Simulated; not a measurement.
`C=C[CH2][GeH]([F])[F]` + HCl → `[F][GeH]([F])[Cl]` + propene at 500 K and 1 bar (ligand exchange at a Ge–C bond).

Program: an electronic-structure code. Geometries: PBE0-D4/def2-TZVP. ΔE: electronic, gas phase. CBS: MP2 limit from def2 TZ/QZ plus the TZ coupled-cluster correction, frozen cores. This one scheme is used for every species. For Ge outer-core shells are correlated without core-valence functions, which leaves a few kJ/mol of doubt a bond. Scalar relativity is left out up to krypton. One conformer a species, not always the lowest.

| species | CCSD(T)/CBS energy (Eh) | H − E (kJ/mol) | S (J/(mol·K)) |
| --- | --- | --- | --- |
| `C=C[CH2][GeH]([F])[F]` | -2393.53011 | 271.3 | 452.2 |
| HCl | -460.38127 | 32.5 | 201.9 |
| `[F][GeH]([F])[Cl]` | -2736.19042 | 70.0 | 357.9 |
| `C=CC` | -117.74610 | 238.4 | 304.6 |

H − E and S are ideal-gas, rigid-rotor, harmonic terms from PBE0-D4/def2-TZVP, for one conformer and one mirror image of each species. 1 Eh = 2625.50 kJ/mol, R = 8.31446 J/(mol·K).

Problem. By hand: ΔE, ΔH, ΔS and ΔG.

Solution. ΔE = (-2736.19042) + (-117.74610) − (-2393.53011) − (-460.38127) = -0.02514 Eh = -66.0 kJ/mol. Δ(H − E) = 70.0 + 238.4 − 271.3 − 32.5 = 4.6, so ΔH = -61.4 kJ/mol. ΔS = 357.9 + 304.6 − 452.2 − 201.9 = 8.4 J/(mol·K). ΔG = -61.4 − 500 × (8.4)/1000 = -65.6 kJ/mol.

Problem. By hand: the equilibrium constant, and the temperature at which ΔG would vanish if ΔH and ΔS stayed fixed.

Solution. log₁₀ K = −ΔG/(RT ln 10) = 6.9. ΔH and −TΔS have one sign here, so there is no such temperature.

The number of gas molecules stays the same, so ΔS is small and ΔH decides. A doubt of 5 kJ/mol in ΔE shifts log₁₀ K by 0.5 here. Other conformers and mirror images would add mixing entropy, several J/(mol·K) or more a flexible species. Modes under 60 cm⁻¹, often nearly free rotors, make the harmonic entropy too high. These are equilibria of isolated gas molecules and say nothing of rates. Largest T1 diagnostic: 0.012 (customary marks: 0.02 for closed shells, 0.045 for open ones).

ΔS is within the doubt of such terms, so its sign, and with it that verdict, could turn.

Wall-clock times of runs on species here (2 to 12 atoms): PBE0-D4/def2-TZVP relaxation (4 runs), 0.65 to 24 s each on 2 to 3 threads, plus one NVIDIA H100 GPU for one of the runs; PBE0-D4/def2-TZVP vibrational analysis (4 runs), 1.5 s to 2.4 min each on 2 to 3 threads, plus one NVIDIA H100 GPU for one of the runs. The processor wasn't recorded. Some GPUs were shared with other jobs. The program was a development build.
